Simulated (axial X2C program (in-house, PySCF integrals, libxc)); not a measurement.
**Spin–orbit effects down a group: molecules with Al (ions), CCSD(T)**

All values come from calculations with an in-house all-electron X2C program for linear molecules (integrals from PySCF), spin-free (one-electron X2C) or two-component (2c: spin–orbit coupling with atomic mean-field Coulomb and Gaunt terms, which also bring small scalar terms), in Dyall basis sets with cores contracted in-house; open shells are unrestricted.

Basis sets: Al dyall-v3z, At dyall-cv3z, Cl dyall-av3z, F dyall-av3z. Frozen shells (counts by l): AlF⁺ Al 2s1p, F 1s, 9 electrons correlated; AlCl⁺ Cl 2s1p, Al 2s1p, 9 electrons correlated; AlAt⁺ At 5s4p3d1f, Al 2s1p, 9 electrons correlated. Coupled cluster in natural virtuals with an MP2 remainder. Where the outer core of a metal is frozen, bonds come out longer and ionisation energies lower.

| molecule | spin-free state | Re (Å) | ωe (cm⁻¹) | De (eV) | 2c state | Re 2c (Å) | ωe 2c (cm⁻¹) | De 2c (eV) |
| --- | --- | --- | --- | --- | --- | --- | --- | --- |
| AlF⁺ | M_S = 1/2, Λ = 0 | 1.613 | 934.1 | 3.15 | Ω = 1/2 | 1.613 | 934.1 | 3.13 |
| AlCl⁺ | M_S = 1/2, Λ = 0 | 2.039 | 595.8 | 1.78 | Ω = 1/2 | 2.039 | 595.6 | 1.75 |
| AlAt⁺ | M_S = 1/2, Λ = 0 | 2.517 | 325.7 | 0.94 | Ω = 1/2 | 2.680 | 177.5 | 0.52 |

Fragments in 2c: Al+ + F, Cl + Al+, At + Al+. Each entry is the lowest single determinant of a limited PBE0 search at one distance. De goes to single-determinant-based atoms at the same level (for ions the charge split of lowest energy) and is withheld (n/a) where an atom does not fit its ground term or J level. Main or longest-lived isotopes.

Cost: 6 timed runs behind this (inputs of 2 atoms) took 23 to 31 s of wall time each (median 26 s), on one thread of Arm Neoverse V1 or Intel Xeon at 2.3 GHz. The hosts were shared with other jobs, which can slow a run.
